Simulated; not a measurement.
Calculated with an electronic-structure code (gas phase, PBE0-D4/def2-TZVP geometries, no zero-point term in ΔE). CCSD(T)/CBS is the MP2 limit (def2-TZVPP, def2-QZVPP) plus CCSD(T) − MP2 in def2-TZVPP, frozen cores. DFT in def2-TZVPP. For Ge outer-core shells are correlated without core-valence functions, which leaves a few kJ/mol of doubt a bond. Scalar relativity is left out up to krypton. Each species was taken in one conformer, which may not be the lowest.

`[Cl][GeH3]` + `FBC[CH2][AlH2]` → `FB[CH2][GeH3]` + `[AlH2][CH2]Cl`  (redistribution)

```json
{"level": "PBE0", "ΔE (eV)": "0.86"}
{"level": "MP2/def2-TZVPP", "ΔE (eV)": "0.87"}
```

(1) What does CCSD(T)/CBS give? (Estimate.)

Largest T1 diagnostic among the species: 0.012.

## Answers

(1) The program gave: +0.81 eV. The listed levels differ from it by 0.05, 0.06 eV.

CCSD(T)/CBS has its own doubt, a few kJ/mol and more with outer-core shells, so smaller differences from it don't rank the levels.

Wall-clock times of runs on species here: CCSD(T)/def2-TZVPP single point (4 runs), 4.3 s to 3 min each. They ran on 2 to 4 threads of Arm Neoverse V1 or virtual AMD Turin (where recorded). Some shared hosts; development build.
